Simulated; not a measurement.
Reaction (hydrogenolysis of a Ge–B bond): `C[BH][GeH2][SiH3]` + H₂ → `[SiH3][GeH3]` + `BC`

Program: an electronic-structure code. Geometries: PBE0-D4/def2-TZVP. ΔE: electronic, gas phase. CCSD(T)/CBS adds triple-zeta CCSD(T) − MP2 to the extrapolated MP2 energy (def2 sets, frozen cores). This one scheme is used for every species. Functionals use def2-TZVPP. B3LYP here is the variant with VWN-RPA as its local correlation; programs differ in this. For Ge outer-core shells are correlated without core-valence functions, which leaves a few kJ/mol of doubt a bond. Scalar relativity is left out up to krypton. Each species was taken in one conformer, which may not be the lowest.

| level | ΔE (kJ/mol) |
| --- | --- |
| B3LYP-D4 | -20.3 |
| HF/def2-TZVPP | -54.5 |
| CCSD(T)/def2-TZVPP | -19.0 |
| HF/CBS(def2) | -56.0 |

(1) What does CCSD(T)/CBS give? (Best estimate.)

Largest T1 diagnostic among the species: 0.012.

## Answers

(1) Computed: -15.6 kJ/mol. The listed levels differ from it by -4.7, -38.9, -3.4, -40.4 kJ/mol.

The D4 term adds +10.7 kJ/mol with B3LYP and +6.2 kJ/mol with PBE0; it sums over pairs of atoms, weighted by their polarisabilities, and B3LYP, whose exchange is more repulsive, gets the larger term. In def2-TZVPP, CCSD(T) changes the Hartree–Fock value by +35.4 kJ/mol (the triples alone add +5.9 kJ/mol) and MP2 changes it by +39.3 kJ/mol.

CCSD(T)/CBS has its own doubt, a few kJ/mol and more with outer-core shells, so smaller differences from it don't rank the levels.

Wall-clock times of runs on species here (2 to 13 atoms): PBE0-D4/def2-TZVPP single point (4 runs), 0.05 to 4.1 s each on 2 to 4 threads; B3LYP-D4/def2-TZVPP single point (4 runs), 0.1 to 6.5 s each on 2 to 4 threads; CCSD(T)/def2-TZVPP single point (4 runs), 0.1 s to 4.5 min each on 2 to 4 threads; PBE0-D4/def2-TZVP vibrational analysis (3 runs), 0.15 to 38 s each on 2 threads. The processor was Arm Neoverse V1 (where recorded). Some hosts were shared, and the program was a development build.
